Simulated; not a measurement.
Born–Oppenheimer molecular dynamics of C$_{3}$H$_{8}$OSi (13 atoms, charge 0, multiplicity 1). It starts at the highest image of a converged band. Of that band: Neighbouring images differ by up to 3.9 eV, so the band resolves the path poorly. A vibrational analysis at the climbing image gives one clearly imaginary mode, 1431i cm⁻¹: a first-order saddle point.

All numbers below come from RKS r2SCAN-D4/6-31G* in the program.

* ensemble: NVE (velocity Verlet)
* time step: 0.5 fs
* steps asked: 200
* starting velocities drawn for: 100 K
* seed: 10540

Frames 5 fs apart, positions in Å, forces in eV/Å.

Velocities at 15.0 fs (Å/ps):

```
C -2.54 1.78 0.11
C -0.56 -1.77 -3.41
Si 2.32 -1.05 -0.71
C 7.17 -2.81 0.31
O -10.34 4.08 8.08
H 0.17 1.86 -0.90
H 63.48 -17.15 -76.14
H -0.66 4.44 5.09
H 7.93 4.84 4.88
H -5.46 7.92 -1.47
H -7.49 -3.69 -4.46
H 3.31 3.71 3.14
H -10.34 -4.15 -3.04
```

```xyz
13
Properties=species:S:1:pos:R:3:forces:R:3 time_fs=15.0 energy_less_start_eV=-0.633 T=545
C -1.034 0.970 0.232 -1.23 0.64 -0.63
C -0.751 -0.073 1.154 0.07 -0.42 -0.69
Si 1.060 -0.704 0.416 0.34 -0.67 -0.32
C 0.928 -0.355 -1.350 1.13 -0.31 -0.36
O -1.008 0.492 -1.056 -1.74 0.91 -0.19
H -0.642 1.983 0.354 0.00 0.03 0.15
H -1.527 1.079 -1.703 1.33 -0.62 1.25
H -1.328 -0.982 0.906 0.04 0.25 0.32
H -0.767 0.152 2.218 0.21 0.15 0.05
H 2.167 -0.046 1.156 -0.09 0.19 0.08
H 1.054 -2.162 0.729 0.10 -0.01 -0.01
H 0.739 -1.134 -2.096 0.03 0.06 0.23
H 1.373 0.550 -1.784 -0.18 -0.20 0.13
13
Properties=species:S:1:pos:R:3:forces:R:3 time_fs=20.0 energy_less_start_eV=-0.755 T=631
C -1.057 0.987 0.227 -0.37 0.73 -0.20
C -0.752 -0.081 1.135 0.25 0.64 0.04
Si 1.072 -0.712 0.411 0.02 -0.42 -0.49
C 0.972 -0.373 -1.349 0.53 -0.36 0.11
O -1.069 0.513 -1.021 -0.62 -1.33 -0.52
H -0.644 1.991 0.369 -0.04 0.01 0.10
H -1.099 0.966 -1.887 0.10 0.91 1.06
H -1.348 -0.969 0.956 -0.19 -0.26 0.04
H -0.710 0.182 2.201 0.00 0.02 -0.25
H 2.132 0.011 1.163 -0.07 0.00 0.13
H 1.034 -2.175 0.709 0.21 0.07 0.09
H 0.753 -1.141 -2.079 0.00 -0.30 -0.09
H 1.323 0.547 -1.798 0.17 0.27 -0.03
13
Properties=species:S:1:pos:R:3:forces:R:3 time_fs=25.0 energy_less_start_eV=-0.889 T=725
C -1.088 1.016 0.219 0.84 -1.17 0.96
C -0.749 -0.079 1.115 -0.44 0.65 0.31
Si 1.085 -0.723 0.402 -0.22 0.20 -0.18
C 1.028 -0.397 -1.348 0.28 -0.02 -0.68
O -1.143 0.523 -0.998 -0.36 0.86 -2.40
H -0.656 2.005 0.403 -0.11 0.07 -0.18
H -0.621 0.985 -1.758 -0.75 -0.48 1.52
H -1.389 -0.981 1.021 0.34 0.39 -0.10
H -0.649 0.223 2.156 -0.11 -0.03 0.34
H 2.079 0.069 1.198 -0.13 -0.20 0.01
H 1.062 -2.176 0.709 0.20 -0.03 0.15
H 0.775 -1.190 -2.063 0.21 0.24 0.13
H 1.304 0.569 -1.806 0.23 -0.47 0.13
13
Properties=species:S:1:pos:R:3:forces:R:3 time_fs=30.0 energy_less_start_eV=-0.877 T=717
C -1.105 1.023 0.228 0.14 -2.12 0.99
C -0.753 -0.061 1.104 -0.05 1.49 1.59
Si 1.096 -0.733 0.391 -0.12 0.15 -0.08
C 1.090 -0.422 -1.357 0.04 0.17 0.39
O -1.220 0.543 -1.005 0.55 2.41 -0.59
H -0.694 2.030 0.401 -0.22 -0.08 -0.15
H -0.304 0.910 -1.361 -0.81 -1.50 -0.99
H -1.379 -0.943 1.059 -0.15 -0.35 -0.35
H -0.611 0.252 2.158 -0.05 -0.22 -0.21
H 2.002 0.087 1.238 0.09 -0.06 0.03
H 1.135 -2.180 0.742 0.00 0.06 0.08
H 0.834 -1.214 -2.041 -0.06 -0.16 -0.39
H 1.353 0.525 -1.804 0.64 0.21 -0.34
13
Properties=species:S:1:pos:R:3:forces:R:3 time_fs=35.0 energy_less_start_eV=-1.526 T=1174
C -1.119 0.993 0.251 -0.29 -0.04 -2.55
C -0.760 -0.022 1.120 -0.24 -1.34 1.09
Si 1.107 -0.742 0.380 0.33 0.18 0.46
C 1.152 -0.442 -1.363 -0.82 1.31 -0.54
O -1.291 0.597 -1.020 0.34 1.65 2.01
H -0.786 2.039 0.374 -0.39 -0.06 0.38
H -0.155 0.480 -1.154 0.40 -1.92 -1.76
H -1.371 -0.941 1.026 0.30 0.32 -0.09
H -0.582 0.244 2.152 0.05 0.12 0.50
H 1.942 0.089 1.284 0.19 0.01 -0.08
H 1.205 -2.170 0.795 -0.28 0.08 0.02
H 0.891 -1.241 -2.075 0.05 0.36 0.27
H 1.532 0.479 -1.850 0.35 -0.66 0.28
13
Properties=species:S:1:pos:R:3:forces:R:3 time_fs=40.0 energy_less_start_eV=-2.852 T=2099
C -1.136 0.960 0.223 0.18 1.47 -4.37
C -0.765 -0.005 1.160 1.93 -2.17 0.49
Si 1.119 -0.749 0.374 -0.28 0.61 2.72
C 1.193 -0.440 -1.377 0.25 -1.17 -0.94
O -1.359 0.676 -1.006 -0.50 0.55 2.67
H -0.967 2.037 0.427 -0.32 0.02 0.44
H 0.134 -0.324 -1.335 -1.64 2.22 -0.61
H -1.327 -0.910 0.976 -0.44 -0.51 0.43
H -0.557 0.249 2.212 -0.36 -0.01 -0.37
H 1.931 0.090 1.306 0.38 -0.10 -0.35
H 1.218 -2.148 0.853 -0.18 -0.16 -0.05
H 0.978 -1.236 -2.078 1.38 -1.14 -0.24
H 1.797 0.331 -1.849 -0.41 0.39 0.18
13
Properties=species:S:1:pos:R:3:forces:R:3 time_fs=45.0 energy_less_start_eV=-2.438 T=1814
C -1.149 0.957 0.137 0.88 2.44 7.21
C -0.740 -0.031 1.202 1.28 -1.76 -3.21
Si 1.128 -0.751 0.389 -1.30 0.71 2.33
C 1.237 -0.455 -1.409 -2.31 -4.83 -2.32
O -1.435 0.761 -0.967 -1.51 -1.55 -5.53
H -1.215 2.023 0.564 0.31 -0.35 -0.32
H 0.092 -0.777 -1.711 1.87 3.12 0.28
H -1.346 -0.946 1.027 0.11 0.31 0.57
H -0.601 0.268 2.232 -0.16 0.29 0.13
H 2.008 0.073 1.256 0.47 -0.03 -0.22
H 1.189 -2.156 0.894 0.05 -0.02 -0.28
H 1.387 -1.416 -2.073 1.41 0.86 1.66
H 1.961 0.249 -1.817 -1.11 0.81 -0.29
13
Properties=species:S:1:pos:R:3:forces:R:3 time_fs=50.0 energy_less_start_eV=-3.741 T=2725
C -1.151 0.993 0.157 -1.65 -0.91 1.77
C -0.686 -0.087 1.191 1.24 0.77 -1.64
Si 1.128 -0.747 0.423 -1.43 0.80 0.72
C 1.263 -0.551 -1.480 0.98 -1.62 -0.85
O -1.529 0.828 -0.987 0.73 -0.41 -0.06
H -1.394 1.955 0.651 0.61 0.54 -0.03
H 0.229 -0.585 -2.030 2.10 -0.20 0.90
H -1.363 -0.946 1.188 -0.04 -0.09 -0.33
H -0.678 0.332 2.230 0.37 -0.18 -0.82
H 2.183 0.043 1.149 -0.05 -0.20 -0.20
H 1.171 -2.170 0.877 0.20 0.05 -0.20
H 2.049 -1.438 -1.767 -2.26 1.60 0.27
H 1.863 0.327 -1.822 -0.79 -0.14 0.46
13
Properties=species:S:1:pos:R:3:forces:R:3 time_fs=55.0 energy_less_start_eV=-2.295 T=1712
C -1.183 1.017 0.217 -2.80 -1.81 -4.40
C -0.612 -0.132 1.144 -0.66 1.68 -1.13
Si 1.115 -0.736 0.463 -1.12 -0.08 -1.73
C 1.317 -0.680 -1.550 0.43 3.93 3.10
O -1.613 0.887 -1.012 2.44 0.36 5.36
H -1.435 1.981 0.722 0.57 -0.16 -0.08
H 0.609 -0.393 -2.331 -0.63 -2.60 -0.31
H -1.364 -0.943 1.280 0.50 0.12 -0.82
H -0.669 0.374 2.101 0.81 0.00 0.72
H 2.346 -0.030 0.998 -0.54 -0.10 -0.03
H 1.195 -2.177 0.817 0.16 -0.03 0.18
H 2.290 -1.145 -1.420 0.09 -1.01 -2.02
H 1.631 0.403 -1.716 0.74 -0.31 1.17
13
Properties=species:S:1:pos:R:3:forces:R:3 time_fs=60.0 energy_less_start_eV=-2.578 T=1911
C -1.264 1.008 0.203 0.09 -0.28 -1.40
C -0.548 -0.140 1.077 -1.59 3.02 0.23
Si 1.093 -0.728 0.488 0.46 -2.68 -3.51
C 1.391 -0.742 -1.565 -0.03 3.03 0.95
O -1.664 0.950 -0.967 0.91 -0.36 2.50
H -1.354 1.983 0.773 -0.01 -0.49 -0.27
H 0.823 -0.724 -2.644 1.23 -0.96 3.09
H -1.276 -0.937 1.203 0.03 -0.52 -0.20
H -0.487 0.385 2.064 0.18 -0.62 -0.31
H 2.398 -0.116 0.844 -0.30 0.51 0.35
H 1.252 -2.184 0.801 -0.12 0.17 0.58
H 2.483 -1.008 -1.480 -0.94 -0.38 -1.08
H 1.510 0.383 -1.401 0.08 -0.44 -0.92
13
Properties=species:S:1:pos:R:3:forces:R:3 time_fs=65.0 energy_less_start_eV=-2.048 T=1541
C -1.338 0.992 0.177 4.78 0.37 7.69
C -0.517 -0.097 1.010 -2.29 0.23 -0.60
Si 1.076 -0.741 0.484 2.59 -3.19 -3.83
C 1.464 -0.745 -1.551 2.29 -0.61 3.14
O -1.706 1.007 -0.896 -2.79 -0.99 -6.97
H -1.275 1.909 0.782 -0.66 0.75 0.40
H 1.201 -1.307 -2.420 -2.37 0.39 -0.54
H -1.151 -1.011 1.071 0.28 0.36 0.27
H -0.269 0.287 2.004 -0.75 0.14 0.31
H 2.373 -0.088 0.768 -0.25 0.65 0.59
H 1.284 -2.158 0.919 -0.30 0.14 0.60
H 2.554 -0.982 -1.745 -0.29 0.61 1.42
H 1.420 0.305 -1.293 -0.26 1.16 -2.47
13
Properties=species:S:1:pos:R:3:forces:R:3 time_fs=70.0 energy_less_start_eV=-3.167 T=2324
C -1.336 0.986 0.261 0.45 2.44 -1.73
C -0.527 -0.045 0.937 -0.28 -1.29 0.92
Si 1.080 -0.779 0.449 3.56 0.06 -2.61
C 1.566 -0.758 -1.487 -1.97 -0.71 -0.12
O -1.778 1.050 -0.897 0.52 -1.15 1.96
H -1.335 1.949 0.856 -0.40 -0.46 -0.02
H 1.168 -1.699 -2.123 -0.20 2.72 1.03
H -0.999 -1.034 0.991 -0.83 0.09 0.07
H -0.214 0.200 1.976 -0.85 0.28 -0.23
H 2.279 0.076 0.829 -0.58 -0.06 0.55
H 1.248 -2.094 1.164 -0.28 0.26 -0.13
H 2.605 -0.841 -1.770 0.90 0.22 0.82
H 1.271 0.362 -1.713 -0.03 -2.39 -0.49
```

Of the whole run (100 fs, mean temperature of the second half 1894 K): The conserved energy stayed within 0.78 meV per atom of its start (net change -0.55 meV per atom), so the integration is sound. The system heated up, since it started high on the potential surface and ran downhill. A run of 0.1 ps of so small a system gives no equilibrium averages. The orbitals stay closed-shell, which can raise the energy where a bond breaks towards radicals; this wasn't checked here.

Run time: 12 min on 2 threads of Arm Neoverse V1, on a shared host, peak memory 0.21 GiB.
